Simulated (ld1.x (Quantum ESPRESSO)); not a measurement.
PBEsol TM dataset for lawrencium, fully relativistic all-electron reference.

Lr, norm-conserving Troullier–Martins (Kleinman–Bylander form), made with ld1.x (Quantum ESPRESSO) 7.5 (PBEsol, fully relativistic). Core [Xe] 4f14 5d10 5f14, reference 6s2 6p6 6d0 7s0 7p0 (charge +3). Waves: 6p (bound): rc 2.60 bohr; 6d (bound, empty): rc 1.85 bohr; 6s (bound): rc 1.60 bohr. Local part: the s channel. Core correction: none.

Open shells are filled in proportion to 2j + 1 (rel_dist='average').

All-electron outer shells of the reference configuration (PBEsol, scalar-relativistic, ld1.x):

| shell | level (eV) | outermost node (bohr) | outermost maximum (bohr) |
| --- | --- | --- | --- |
| 6s | -97.08 | 0.62 | 1.07 |
| 6p | -55.47 | 0.72 | 1.32 |
| 5f | -37.58 | 0.35 | 0.76 |
| 7s | -25.39 | 1.38 | 2.56 |
| 6d | -23.63 | 0.85 | 1.87 |
| 7p | -17.31 | 1.76 | 3.33 |

Question: Estimate the cutoffs (Ry, on a coarse ladder) from which the occupation-weighted sum of valence levels, in a spherical-Bessel basis at the reference potential, stays within 10 and 1 mRy of its value at 400 Ry.

Answer: 60 Ry and 110 Ry.

Question: What does a ghost test show?

Answer: Ghost state, extra bound levels that the all-electron valence spectrum of the same l lacks: p1/2 at -210.0 eV. A true bound ghost makes a file unfit for plane-wave use.

Question: Which valence shell sets the plane-wave cutoff?

Answer: 6s: its level needs 90 Ry to come within 1 mRy, against 30 Ry for 6p.

Question: Tests: 6s2 6p6 6d1 7s2 7p0; 6s2 6p6 6d1 7s1 7p0; 6s2 6p6 6d1 7s0 7p0; 6s2 6p6 6d1 7s1 7p1; 6s2 6p6 6d1.5 7s1.5 7p0; 6s2 6p6 6d0 7s2 7p1; 6s2 6p6 6d1 7s1.5 7p0. Which has the largest error in its energy relative to the reference configuration, and how large is it?

Answer: 6s2 6p6 6d0 7s2 7p1, with +1533 meV (all-electron minus pseudo) on -40.62 eV.

Timing: the calculation behind this took 5.9 s of wall time on one thread (processor not recorded).
